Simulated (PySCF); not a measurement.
Correlation energy of At⁺ (astatine, charge +1)

[Xe] 4f14 5d10 6s2 6p4, high-spin 3P determinant. Calculation: PySCF 2.14, in ANO-RCC-VTZP (8s7p5d3f2g, 93 functions); scalar relativity by spin-free X2C-1e. Frozen: [Kr] 4d10 4f14; 24 electrons correlated.

| level | correlation energy (mhartree) |
| --- | --- |
| CCSD | -656.64 |
| (T) | -15.51 |
| CCSD(T) | -672.15 |

Diagnostics: T1 = 0.0056, D1 = 0.0273, largest double amplitude 0.044.

Q: Is a single reference adequate?

A: Yes, within this model without spin-orbit coupling: T1 lies below 0.03 and no double amplitude reaches 0.07.

Spin-orbit coupling is strong in this species, so the high-spin LS determinant is a model state.
